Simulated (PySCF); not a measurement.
Start geometry of [InMe4]-, `[CH3][In-]([CH3])([CH3])[CH3]` from GFN2-xTB (Å):
```
atom  x, y, z in Å
In1    0.0677   -0.0696    0.0092
C2    -0.0256   -0.0234    2.2339
H3    -1.0863    0.0581    2.6105
H4     0.6589    0.8317    2.6507
H5     0.4166   -0.9477    2.6161
C6     2.1104    0.0098   -0.7614
H7     2.1974   -0.1266   -1.8404
H8     2.7473   -0.8097   -0.3370
H9     2.6458    0.9372   -0.4518
C10   -1.0697    1.8361   -0.6989
H11   -1.0033    1.9643   -1.7853
H12   -0.6488    2.7561   -0.2478
H13   -2.2147    1.8383   -0.5250
C14   -1.0970   -1.8171   -0.7391
H15   -2.0529   -1.9702   -0.3138
H16   -0.4928   -2.6973   -0.5087
H17   -1.1815   -1.7705   -1.8509
```

Problem. What comes out of this run: PBE0-D3(BJ)/def2-SVP geometry optimisation, gas phase, def2 core potentials past Kr in PySCF?

Solution. 
```
atom  x, y, z in Å
In1    0.000   -0.004    0.003
C2     0.000   -0.024    2.245
H3    -1.026    0.069    2.647
H4     0.591    0.813    2.658
H5     0.427   -0.959    2.648
C6     2.112    0.011   -0.747
H7     2.151   -0.085   -1.846
H8     2.705   -0.820   -0.323
H9     2.628    0.951   -0.479
C10   -1.058    1.836   -0.721
H11   -0.967    1.954   -1.815
H12   -0.644    2.748   -0.254
H13   -2.136    1.803   -0.483
C14   -1.058   -1.826   -0.764
H15   -2.063   -1.924   -0.319
H16   -0.503   -2.752   -0.528
H17   -1.187   -1.789   -1.861
```

The energy falls by 31.4 kJ/mol over 6 energy and gradient evaluations, the largest force component goes from 0.0329 to 3.2e-04 Eh/bohr, and the atoms move by 0.054 Å rms after alignment. The bond that changes most is In1–C10 (ends: indium bonded to 4 C; carbon bonded to In and 3 H), which shortens by 0.087 Å. Bonds longer at the end by more than 0.005 Å: 8 of 16; shorter: 7. Among the angles that change most is In1–C14–H16, from 105.8° to 111.8°. The orientation of the end geometry is arbitrary; only internal coordinates are fixed.

The run used 142 basis functions and 39 SCF cycles in all.

No frequency check. The geometry's basis has no diffuse functions, a weakness for an anion.

Run time: the PBE0-D3(BJ)/def2-SVP geometry optimisation behind this (17 atoms in its input) took 59 s of wall time on one thread of Arm Neoverse V1, with a peak memory of 0.61 GiB. The host was shared with other jobs.
